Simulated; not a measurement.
C3H9As, charge +1, doublet, geometry from GFN2-xTB (a state made from the parent by changing its charge; the spin is typed, not shown lowest). Base run: HF/cc-pVDZ.

The program was given this input:
Input:
```yaml
crystal:
  periodic: [false, false, false]
  atoms:
    - {symbol: C, position_ang: [-0.37747821, 1.81482726, -0.15372646]}
    - {symbol: As, position_ang: [-0.05226054, -0.05411573, 0.33937360]}
    - {symbol: C, position_ang: [1.78721248, -0.48046998, -0.18638596]}
    - {symbol: C, position_ang: [-1.24021117, -1.15881631, -0.76075002]}
    - {symbol: H, position_ang: [-0.18244450, 1.90767660, -1.22543407]}
    - {symbol: H, position_ang: [0.28877282, 2.47820117, 0.39624212]}
    - {symbol: H, position_ang: [-1.41002249, 2.09190232, 0.05472927]}
    - {symbol: H, position_ang: [1.86953803, -0.29770573, -1.26111200]}
    - {symbol: H, position_ang: [2.01391013, -1.52495551, 0.02356399]}
    - {symbol: H, position_ang: [2.49468098, 0.15316669, 0.34687288]}
    - {symbol: H, position_ang: [-1.02591539, -0.92532171, -1.80706447]}
    - {symbol: H, position_ang: [-1.05748557, -2.21693148, -0.57805978]}
    - {symbol: H, position_ang: [-2.28357480, -0.93345919, -0.54389215]}
basis:
  gaussian:
    orbitals: cc-pVDZ
hamiltonian:
  xc: hf
total_charge: 1
magnetization: {spin_polarized: true, initial_magnetization: 1}
```

The base run was repeated with changes; each row names its change, and settings that it needs were set with it.

```
change                                                               basis functions       E (Eh)
-------------------------------------------------------------------  ---------------  -----------
base                                                                             114  -2352.76126
basis = x2c-TZVPall; relativity = spin-free X2C                                  195  -2377.70231
basis = cc-pVDZ-DK; relativity = spin-free X2C                                   114  -2377.56195
basis = x2c-TZVPall; relativity = spin-free X2C; nucleus = Gaussian              195  -2377.68920
basis = x2c-TZVPall; relativity = none                                           195  -2341.36433
basis = cc-pVDZ-DK; relativity = none                                            114  -2338.59030
basis = x2c-SVPall; relativity = spin-free X2C                                   119  -2377.17639
basis = x2c-SVPall; relativity = spin-free X2C; nucleus = Gaussian               119  -2377.16443
basis = cc-pVDZ-DK; relativity = spin-free X2C; nucleus = Gaussian               114  -2377.54846
basis = x2c-SVPall; relativity = none                                            119  -2342.17282
```

Total energies compare only within one method and basis.

The program warned in this series: the basis is contracted for relativity, which the run leaves out.

Basis sets contracted for a relativistic Hamiltonian are a mismatch without it, so the rows without relativity aren't non-relativistic limits. No row has spin-orbit coupling; sets with core potentials leave out the core electrons.
